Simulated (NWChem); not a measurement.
AlH₅O₂; SMILES of its parts O.[OH][AlH2]

```xyz
8

Al     0.7334     0.2753     0.0023
H      1.4630     0.0786    -1.4046
H      1.5583     0.4261     1.3559
O     -0.8687     1.0105    -0.0453
H     -1.1421     1.8168     0.3931
O     -0.3664    -1.4015     0.0819
H     -1.1714    -0.8308     0.0520
H     -0.3616    -1.9407    -0.7197
```
Atoms are numbered in this order, from 1.

Program: NWChem. Structure relaxed at the PBE0/def2-SVP level.

Problem. Predict the results for TPSS/def2-SVP. Quantities: highest occupied level (eV); orbital gap (eV); dipole (D).

Solution. The highest occupied level (eV) comes out as -6.21 and the orbital gap (eV) is 6.03. The dipole (D) comes out as 2.82.
